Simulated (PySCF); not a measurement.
## A survey of $^{29}$Si NMR shifts

[PySCF 2.14.0 with density-fitted response routines: geometry from GFN2-xTB; shieldings: GIAO PBE0/pcSseg-1; equivalent nuclei averaged; non-relativistic; one conformer; no solvent model]

Shieldings were converted by a linear fit to measured shifts: $^{29}$Si (scatter 8.9 ppm rms, 25.8 ppm with the 6 outliers that the fit left out vs TMS, solution or neat liquid). Occasional misses reach two or three times the rms, and more in compound classes unlike the fitted ones.

(1) Give the $^{29}$Si shifts of `F[SiH2][SiH2][SiH2]O[SiH3]`, `Cl[Si@@H]1CC=CCC1`, `[H]/N=C(\C[SiH3])CC#C[SiH3]`, `COC(=O)[Si@@H]1C[SiH2][C@H](F)C1`.

(2) Match the shifts 1.9, -12.9, -28.0, -45.0 ppm to `CC[C@@H]1CC[C@](F)(C#N)[SiH2]1`, `CC[C@@H]1C[C@@H](C#N)[C@H]1[SiH2]F`, `FCc1cn([SiH3])cc1C(F)(F)F`, `CC[C@@H]1C[C@H](C#N)[C@@H](F)[SiH2]1`.

## Answers

(1) 
| compound | environment | δ (ppm) |
| --- | --- | --- |
| [F:1][SiH2:2][SiH2:3][SiH2:4][O:5][SiH3:6] | Si2: silicon bonded to F, Si, 2 H | 4.9 |
| [F:1][SiH2:2][SiH2:3][SiH2:4][O:5][SiH3:6] | Si4: silicon bonded to O, Si, 2 H | -31.1 |
| [F:1][SiH2:2][SiH2:3][SiH2:4][O:5][SiH3:6] | Si6: silicon bonded to O, 3 H | -42.9 |
| [F:1][SiH2:2][SiH2:3][SiH2:4][O:5][SiH3:6] | Si3: silicon bonded to 2 Si, 2 H | -114.6 |
| Cl[Si@@H]1CC=CCC1 | silicon bonded to 2 C, Cl, H, in a 6-membered ring | -5.8 |
| [H]/[N:1]=[C:2](\[CH2:3][SiH3:4])[CH2:5][C:6]#[C:7][SiH3:8] | Si4: silicon bonded to C, 3 H | -61.8 |
| [H]/[N:1]=[C:2](\[CH2:3][SiH3:4])[CH2:5][C:6]#[C:7][SiH3:8] | Si8: silicon bonded to C, 3 H | -88.8 |
| [CH3:1][O:2][C:3](=[O:4])[Si@@H:5]1[CH2:6][SiH2:7][C@H:8]([F:9])[CH2:10]1 | Si5: silicon bonded to 3 C, H, in a 5-membered ring | -26.4 |
| [CH3:1][O:2][C:3](=[O:4])[Si@@H:5]1[CH2:6][SiH2:7][C@H:8]([F:9])[CH2:10]1 | Si7: silicon bonded to 2 C, 2 H, in a 5-membered ring | -35.2 |

(2) 1.9: CC[C@@H]1C[C@@H](C#N)[C@H]1[SiH2]F (silicon bonded to C, F, 2 H); -12.9: CC[C@@H]1CC[C@](F)(C#N)[SiH2]1 (silicon bonded to 2 C, 2 H, in a 5-membered ring); -28.0: CC[C@@H]1C[C@H](C#N)[C@@H](F)[SiH2]1 (silicon bonded to 2 C, 2 H, in a 5-membered ring); -45.0: FCc1cn([SiH3])cc1C(F)(F)F (silicon bonded to N, 3 H).

Cost: 8 timed runs behind this (PBE0/pcSseg-1 NMR shielding; inputs of 15 to 22 atoms) took 28 s to 2.6 min of wall time each (median 56 s), on one thread of various Arm Neoverse and Intel Xeon processors (where recorded). Some hosts were shared, so the times are rough.
